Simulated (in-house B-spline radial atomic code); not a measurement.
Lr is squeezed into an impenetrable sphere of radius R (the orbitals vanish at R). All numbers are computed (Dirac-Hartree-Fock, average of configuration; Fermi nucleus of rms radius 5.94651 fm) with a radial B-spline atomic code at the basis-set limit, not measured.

Energies in eV above the free atom in [Rn] 5f14 7s2 7p1:

```
R (bohr)  highest level (eV)  [Rn] 5f14 7s2 7p1  [Xe] 4f14 5d10 5f14 6s2 6p5 6d1 7s2 7p1  [Xe] 4f14 5d10 5f14 6s2 6p5 7s2 7p1 7f1
    9.64               -3.23             0.2552                                    33.27                                    48.61
    6.13                0.18              4.223                                    36.99                                    68.38
    5.14                4.53              10.54                                    43.34                                     86.9
    4.37                  12              22.96                                    56.26                                    116.2
    3.86                21.5              40.62                                    74.87                                    152.1
    3.16                48.4              99.96                                    137.5                                    254.9
    2.77                78.9              180.2                                    221.7                                      377
    2.17                 185              533.9                                    589.5                                    850.3
    1.97                 255              816.6                                    881.6                                     1201
    1.21                1180               6523                                     6677                                     7518
```

**Question.** Does [Xe] 4f14 5d10 5f14 6s2 6p5 6d1 7s2 7p1 fall below [Rn] 5f14 7s2 7p1 under compression?

**Answer.** No, it stays above over the whole range.

**Question.** Does [Xe] 4f14 5d10 5f14 6s2 6p5 7s2 7p1 7f1 fall below [Rn] 5f14 7s2 7p1 under compression?

**Answer.** No, it stays above over the whole range.

The highest level is first positive in the row R = 6.13 bohr, pushed up by confinement above the zero of the free ion's potential. Each configuration is held fixed and needn't be the lowest in the sphere.

Timing: 31 timed runs behind this needed 1.9 to 3.3 s of wall time each (median 2.5 s), on one thread (processor not recorded).
